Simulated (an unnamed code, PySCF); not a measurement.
Energy difference R1 + R2 → P1, each structure at its B3LYP-D3(BJ)/def2-TZVP stationary point, reached from a drawn start (curvature not checked).
R1: H2O3S (SMILES O=S(O)O), charge 0, multiplicity 1.
P1, H4O4S (SMILES O.O=S(O)O) (charge 0, multiplicity 1):
```xyz
9

O     -0.459     0.654     1.322
S     -0.887     1.341    -0.063
O      0.231     1.142    -0.997
O     -2.062     0.331    -0.575
H      0.172    -0.095     1.147
H     -1.661    -0.461    -0.972
O      1.238    -1.119     0.196
H      2.138    -1.363     0.432
H      1.290    -0.429    -0.491
```
R2, H2O (SMILES O) (charge 0, multiplicity 1):
```xyz
3

O      0.0000     0.0000     0.3896
H      0.0000     0.7650    -0.1949
H      0.0000    -0.7650    -0.1949
```

P less R. No zero-point or thermal terms. One arrangement of each flexible species, with no search for the lowest. No counterpoise correction.

Cores are frozen in the correlated methods. CBS(a, b) extrapolates the correlation energy as X⁻³ and adds the Hartree–Fock energy of set b.

Codes used: unnamed code; PySCF for the D3/D4 terms. Each number belongs to the level named beside it.

```json
[
 {"level": "HF/aug-cc-pV(T+d)Z", "reaction energy (eV)": "-0.327"},
 {"level": "HF/aug-cc-pV(Q+d)Z", "reaction energy (eV)": "-0.323"},
 {"level": "PBE/def2-TZVPPD", "reaction energy (eV)": "-0.457"},
 {"level": "BLYP/def2-TZVPPD", "reaction energy (eV)": "-0.360"},
 {"level": "B3LYP-D4/def2-TZVPPD", "reaction energy (eV)": "-0.499"},
 {"level": "PBE0-D4/def2-TZVPPD", "reaction energy (eV)": "-0.517"},
 {"level": "BHLYP/def2-TZVPPD", "reaction energy (eV)": "-0.462"},
 {"level": "wB97M-V/def2-TZVPPD", "reaction energy (eV)": "?"},
 {"level": "MP2/CBS(aug-cc-pV(T+d)Z, aug-cc-pV(Q+d)Z)", "reaction energy (eV)": "?"}
]
```

### Question
What belongs in the gaps?

### Answer

- wB97M-V/def2-TZVPPD, reaction energy (eV): -0.496
- MP2/CBS(aug-cc-pV(T+d)Z, aug-cc-pV(Q+d)Z), reaction energy (eV): -0.501
